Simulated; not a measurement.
Q: Th LXXVII, configuration [Ne] 3s2 3p2. Method: Dirac Kohn-Sham, exchange-only PBE, spin-unpolarised, spherical densities, finite nucleus; open shells fill j = l - 1/2 first; Fermi nuclear charge, rms radius 5.7848 fm; computed with a radial shooting solver on a logarithmic mesh with Libxc functionals.

Spin-orbit splittings of the eigenvalues, e(l+1/2) - e(l-1/2), with zeta = 2 splitting/(2l+1) and mean radii in bohr:

| shell | occ. | splitting (eV) | zeta (eV) | <r> j=l-1/2 | <r> j=l+1/2 |
|---|---|---|---|---|---|
| 2p | 6 | 3515 | 2343 | 0.04691 | 0.05654 |
| 3p | 2 | 956.0 | 637.4 | 0.1319 | 0.1463 |
| 3d | 0 | ? | ? | 0.1243 | 0.1287 |

Estimate the 3d splitting.

A: 212.9 eV (zeta = 85.18 eV).

Timing: the run behind this took 0.05 s on one thread (processor not recorded).
